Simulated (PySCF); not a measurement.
Isomers of C6H5FO, one conformer each; single-point electronic energies without zero-point terms and without any empirical dispersion term.

Level: wB97X-D/pcSseg-2 in PySCF, non-relativistic, each on one gas-phase PBE0-D3(BJ)/def2-TZVP geometry that isn't relaxed in the solvent. The solvent is an IEF-PCM continuum (cavity from Bondi-type radii × 1.2). Only the electrostatic response of the medium enters.

| isomer | relative energy, gas (kcal/mol) | dipole (D) |
| --- | --- | --- |
| `OC1=CC(F)=CC=C1` | 0.0 | 0.81 |
| `Oc1ccccc1F` | 0.9 | 0.81 |
| `OC1=CC=C(F)C=C1` | 1.4 | 2.01 |

Problem. How do the relative energies look in chloroform (ε = 4.711)?

Solution. 
| isomer | relative energy, solvent (kcal/mol) | E(solvent) − E(gas) (kcal/mol) | dipole in solvent (D) |
| --- | --- | --- | --- |
| `OC1=CC(F)=CC=C1` | 0.0 | -4.5 | 1.00 |
| `Oc1ccccc1F` | 2.1 | -3.4 | 0.99 |
| `OC1=CC=C(F)C=C1` | 1.3 | -4.7 | 2.48 |

The lowest stays, but the order above it changes. Conformers: `[OH:1][c:2]1[cH:3][cH:4][cH:5][c:6]([F:7])[cH:8]1` with H–O1–C2–C3 180°; `[OH:1][c:2]1[cH:3][cH:4][cH:5][cH:6][c:7]1[F:8]` with H–O1–C2–C3 180°; `[OH:1][c:2]1[cH:3][cH:4][c:5]([F:6])[cH:7][cH:8]1` with H–O1–C2–C3 -2°. The gains span 1.3 kcal/mol, the gas-phase energies 1.4 kcal/mol.

Run times: 6 timed runs behind this (wB97X-D/pcSseg-2 NMR shielding; inputs of 13 atoms) took 64 to 84 s of wall time each (median 73 s), on one thread of various Arm Neoverse and Intel Xeon processors. The hosts were shared with other jobs, which can slow a run.
